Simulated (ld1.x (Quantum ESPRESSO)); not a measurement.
**La: TM pseudisation with LDA (PZ), scalar-relativistic reference atom.**

* Element: La
* Generator: ld1.x (Quantum ESPRESSO) 7.5
* Type: norm-conserving Troullier–Martins (Kleinman–Bylander form)
* Functional: LDA (PZ)
* Relativity: scalar-relativistic
* Frozen core: [Kr]
* Valence charge: 21
* Reference configuration: 4d10 4f0 5s2 5p6 5d1 6s2 6p0
* Partial waves: 5s (bound): rc 2.50 bohr; 5p (bound): rc 2.95 bohr; 4d (bound): rc 1.25 bohr; 4f (bound, empty): rc 1.10 bohr
* Local potential: all-electron potential smoothed inside 1.80 bohr (lloc = -1)
* Core correction: Bessel-smoothed model core inside 1.10 bohr

Occupied shells without a wave of their own: 5d, 6s. They enter only through the test configuration that unscreens the potential, and ld1.x also counts them in the model core charge.

Question: Does the generator finish with these settings?

Answer: No. ld1.x (Quantum ESPRESSO) 7.5 stopped with "run_pseudo: Errors in PS-KS equation": the pseudo-atom solver did not find the valence states with the expected number of nodes, which is the usual sign of a ghost state. Before that it printed "Warning: n=2, l=0 expected 1 nodes, found 2".

Timing: the calculation behind this lasted 1 s of wall time on one thread (processor not recorded).
